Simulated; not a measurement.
# Which is lower?

The two ends of one reaction step of C₂H₈OSi, closed shell (PBE0-D4/def2-TZVP).

A:

```
atom    x (Å)    y (Å)    z (Å)
 Si1   0.4084   0.6039   1.9292
  O2   0.4304   0.5108   0.2904
  C3  -0.3472  -0.4280  -0.4289
  C4  -0.1017  -0.2514  -1.9060
  H5  -0.3774   0.7567  -2.2214
  H6  -0.9633   0.9056   2.4280
  H7   1.3404   1.6923   2.3029
  H8   0.8449  -0.6825   2.5425
  H9  -0.0817  -1.4477  -0.1185
 H10  -1.4119  -0.2833  -0.2004
 H11   0.9532  -0.4076  -2.1394
 H12  -0.6942  -0.9689  -2.4785
```

B:

| atom | x (Å) | y (Å) | z (Å) |
| --- | --- | --- | --- |
| Si1 | 0.3499 | 1.2060 | 1.8265 |
| O2 | 1.3039 | 0.7410 | 0.5727 |
| C3 | -0.2964 | -1.5852 | -1.1557 |
| C4 | -0.6122 | -0.4877 | -1.8296 |
| H5 | 0.8848 | 0.2010 | -0.1080 |
| H6 | -0.8192 | 2.0091 | 1.3674 |
| H7 | 1.1966 | 2.0308 | 2.7197 |
| H8 | -0.1818 | 0.0379 | 2.5849 |
| H9 | 0.5507 | -2.2019 | -1.4366 |
| H10 | -0.8765 | -1.9146 | -0.3000 |
| H11 | -0.0359 | -0.1613 | -2.6887 |
| H12 | -1.4640 | 0.1249 | -1.5528 |

Program: an electronic-structure code. Basis: def2-TZVPP. Cores are frozen in the correlated methods. B3LYP uses VWN-RPA correlation.

Task: Which structure is lower at CCSD(T), and by how much? (An estimate is asked for; the value comes from the calculation.)

Result: The calculation gives: A, by 0.526 eV (electronic energy, against the other). By their contacts, A is C₂H₈OSi (CCO[SiH3]) and B is a complex of SiH₄O ([OH][SiH3]) + C₂H₄ (C=C).

All methods give the same order:

```tsv
method	E(B) − E(A) (eV)
SPW92	0.887
PBE-D4	0.593
BLYP-D4	0.416
r2SCAN-D4	0.625
B97M-V	0.599
PBE0-D4	0.691
B3LYP-D4	0.513
r2SCAN0-D4	0.693
BHLYP-D4	0.618
CAM-B3LYP-D4	0.615
wB97X-V	0.701
wB97M-V	0.585
B2PLYP	0.512
PBE-QIDH	0.718
RPA on PBE	0.538
HF	0.515
MP2	0.568
CCSD	0.548
CCSD(T)	0.526
```

T1 diagnostic: at most 0.011.

Labels in which every atom is bracketed show which atoms are joined, not bond orders.

For scale, one of the runs: CCSD(T)/def2-TZVPP, 247 basis functions, launched by `dft run in.yaml --threads 4 --pin off --events-out ev --progress --plain --max-ram 9574MiB`. The run took 110 s on 4 CPU threads of an Arm Neoverse V1 (shared host), with 5.1 GiB of host memory at its peak.
